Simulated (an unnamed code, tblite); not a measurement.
Removing and adding an electron: C4H14Si4, a cluster cut from wurtzite SiC (hydrogen-capped). The state is a singlet with charge 0. Geometry: PBE-D4/def2-SVP. The unnamed code, gas phase; energy differences of separate SCF runs; the oxidised species was run as a doublet alone; the reduced species was run as a doublet alone.

```xyz
22

Si    1.138   -0.667   -1.541
C    -0.741   -0.477   -1.821
Si    0.590   -1.275    1.464
C     1.536   -0.157    0.249
C    -1.281   -1.064    1.149
Si   -1.610    0.164   -0.260
Si    1.041    1.660    0.525
C    -0.834    1.831    0.211
H     1.563   -2.096   -1.772
H     1.904    0.207   -2.503
H    -1.179   -1.454   -2.115
H    -0.927    0.222   -2.664
H     0.999   -2.712    1.260
H     0.931   -0.891    2.882
H     2.629   -0.268    0.425
H    -1.734   -2.047    0.898
H    -1.782   -0.709    2.075
H    -3.092    0.316   -0.500
H     1.817    2.549   -0.416
H     1.378    2.071    1.937
H    -1.014    2.567   -0.601
H    -1.333    2.230    1.119
```

The xTB rows come from tblite. B3LYP takes the VWN-RPA correlation.

Problem. Estimate orbital energies and vertical ionisation energies and electron affinities at: GFN1-xTB; GFN2-xTB; PBE-D4/def2-SVP; B3LYP-D4/def2-TZVP; PBE0-D4/def2-SVP; PBE0-D4/def2-TZVP.

Solution. 
| level | −HOMO (eV) | vertical IE (eV) | −LUMO (eV) | vertical EA (eV) | HOMO–LUMO gap (eV) | IE − EA (eV) | remarks |
| --- | --- | --- | --- | --- | --- | --- | --- |
| GFN1-xTB | 11.25 | 13.32 | 5.34 | 3.26 | 5.91 | 10.07 | – |
| GFN2-xTB | 10.21 | 12.41 | 5.10 | 2.85 | 5.12 | 9.56 | – |
| PBE-D4/def2-SVP | 6.74 | – | 0.25 | -1.57 | 6.49 | – | HOMO above zero (-1 doublet) |
| B3LYP-D4/def2-TZVP | 7.79 | 9.58 | 0.01 | – | 7.79 | – | – |
| PBE0-D4/def2-SVP | 7.98 | – | -0.56 | -1.83 | 8.53 | – | HOMO above zero (-1 doublet) |
| PBE0-D4/def2-TZVP | 7.98 | 9.58 | -0.18 | – | 8.15 | – | – |

Run but left out: PBE-D4/def2-TZVP (charge +1 doublet: an occupied level 0.06 eV above an empty one).   A HOMO above zero means that the electron is unbound at that level or that self-interaction error raises the level; the energy of removing that electron tells which. Raw xTB energy differences between charge states are shifted by several eV; the methods need an empirical correction for them. Sets without diffuse functions give affinities that are too small. A negative affinity means that the extra electron isn't bound; its size then hangs on the basis.

Wall-clock times with 22 atoms in the input: PBE-D4/def2-SVP single point in the unnamed code (2 runs), 3.3 to 8.5 s each on 4 threads; PBE0-D4/def2-SVP single point in the unnamed code (2 runs), 5 to 20 s each on 4 threads; B3LYP-D4/def2-TZVP single point in the unnamed code (2 runs), 12 to 60 s each on 4 threads; PBE0-D4/def2-TZVP single point in the unnamed code (2 runs), 11 s to 2.3 min each on 4 threads. They ran on Arm Neoverse V2. The hosts were shared with other jobs. The unnamed code was a development build.
